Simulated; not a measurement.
Q: Charge is removed step by step from the 3d5/2 level of Zn+, starting from [Ar] 3d(3/2: 4, 5/2: 6) 4s1. Level of theory: Dirac Kohn-Sham, PBEsol, spin-unpolarised, spherical densities, finite nucleus; Fermi nuclear charge, rms radius 3.9283 fm (a radial shooting solver on a logarithmic mesh with Libxc functionals). At the starting occupation the eigenvalue is -19.648 eV. Estimate the energy to remove one whole electron from this level, the eigenvalue at the end, and how far E(n) bends from a straight line.

A: Delta-SCF 28.442 eV; final eigenvalue -37.790 eV; the deviation from the straight line is -2.270 eV at 0.5 electron removed, the largest on the grid computed. Slater's transition state (half an electron removed) gives 28.304 eV. Integrating minus the eigenvalue over the occupation (Janak's theorem) gives 28.442 eV. The mean slope of the eigenvalue, de/dn, is 18.1 eV per electron.

Cost: 5 timed runs behind this took 0.09 to 0.13 s of wall time each (median 0.1 s), on one thread (processor not recorded).
